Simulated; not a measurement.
Isolated molecules relaxed with PBE0-D4/def2-TZVP; ΔE leaves out vibrations. CBS: MP2 limit from def2 TZ/QZ plus the TZ coupled-cluster correction, frozen cores. This one scheme is used for every species. Functionals use def2-TZVPP. Elements past krypton have def2 core potentials. For Sn outer-core shells are correlated without core-valence functions, which leaves a few kJ/mol of doubt a bond. Each species was taken in one conformer, which may not be the lowest.

`B[CH2][SnH]([Cl])[Cl]` + H₂ → `B[CH2][SnH2][Cl]` + HCl  (hydrogenolysis of the Sn–Cl bond)

`B[CH2][SnH]([Cl])[Cl]`:

Z-matrix (Å, degrees):
```
C
Sn 1 2.151
B 1 1.537 2 103.5
H 1 1.092 2 102.1 3 121.6
H 1 1.092 2 103.6 3 -122.4
Cl 2 2.324 1 110.4 3 3.1
Cl 2 2.319 1 107.3 3 -111.9
H 2 1.699 1 117.1 3 126.4
H 3 1.195 1 120.2 2 87.4
H 3 1.196 1 120.3 2 -90.1
```

H₂:

Cartesian coordinates in Å:
```
H -0.133 0.339 -0.083
H 0.133 -0.339 0.083
```

`B[CH2][SnH2][Cl]`:

Z-matrix (Å, degrees):
```
Sn
C 1 2.183
B 1 2.815 2 32.4
Cl 1 2.333 2 104.8 3 -104.3
H 1 1.701 2 116.3 3 12.4
H 1 1.702 2 109.5 3 141.7
H 2 1.091 1 103.8 3 -122.2
H 2 1.091 1 101.3 3 121.3
H 3 1.198 1 105.3 2 -117.1
H 3 1.199 1 108.3 2 114.7
```

HCl:

Z-matrix (Å, degrees):
```
Cl
H 1 1.279
```

| species | ωB97X-V energy (Eh) |
| --- | --- |
| `B[CH2][SnH]([Cl])[Cl]` | -1200.62139 |
| H₂ | -1.17262 |
| `B[CH2][SnH2][Cl]` | -741.01768 |
| HCl | -460.74877 |

(1) Work out ΔE.

Largest T1 diagnostic among the species: 0.012.

Results:

(1) ΔE = (-741.01768) + (-460.74877) − (-1200.62139) − (-1.17262) = 0.02756 Eh = +72.4 kJ/mol. CCSD(T)/CBS gives +76.4 kJ/mol.

The D4 term adds +8.9 kJ/mol with B3LYP and +4.9 kJ/mol with PBE0; it sums over pairs of atoms, weighted by their polarisabilities, and B3LYP, whose exchange is more repulsive, gets the larger term.

B3LYP here is the variant with VWN-RPA as its local correlation; programs differ in this.

Wall times of runs on species here (2 to 10 atoms): PBE0-D4/def2-TZVP vibrational analysis (3 runs), 0.15 s to 4.1 min each; PBE0-D4/def2-TZVPP single point (4 runs), 0.05 to 4.6 s each; wB97X-V/def2-TZVPP single point (4 runs), 0.15 to 12 s each; PBE0-D4/def2-TZVP relaxation (4 runs), 0.15 to 45 s each; CCSD(T)/def2-TZVPP single point (4 runs), 0.1 s to 6.1 min each. They ran on 2 to 4 threads of Arm Neoverse V1 (where recorded). Some hosts were shared, so the times are rough. The program was a development build.
